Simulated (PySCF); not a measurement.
Question: Give a PBE0-D3(BJ)/def2-SVP geometry of Cu(NH3)(CN) (`N#[C][Cu]<-[NH3]`). (Singlet state.)

Answer: 
```xyz
7
CH3CuN2 angstrom
Cu     0.0025    0.0038   -0.5875
N     -0.0014   -0.0141    1.3676
H     -0.1878    0.9107    1.7593
H      0.8939   -0.3212    1.7516
H     -0.7138   -0.6419    1.7445
C      0.0039    0.0236   -2.4353
N      0.0027    0.0391   -3.6001
```

Any rigid rotation of these coordinates is as good. Atoms count from 1 in this order. The 4 heavy atoms lie on one line within 0.05 Å. N2 (nitrogen bonded to Cu and 3 H) is tetrahedral (angles from 106.7° to 112.1°).

Bonds between heavy atoms (Å): Cu1–N2 1.955, Cu1–C6 1.848, C6–N7 1.165.

Computed, not measured: PBE0-D3(BJ)/def2-SVP geometry optimisation, gas phase in PySCF 2.14.0.

Point group: C3v (tolerance 0.08 Å). PBE0-D3(BJ)/def2-SVP frequencies: not computed here.

The run took 14 s on one thread of an Arm Neoverse V1, shared host. These figures are those of the optimisation.
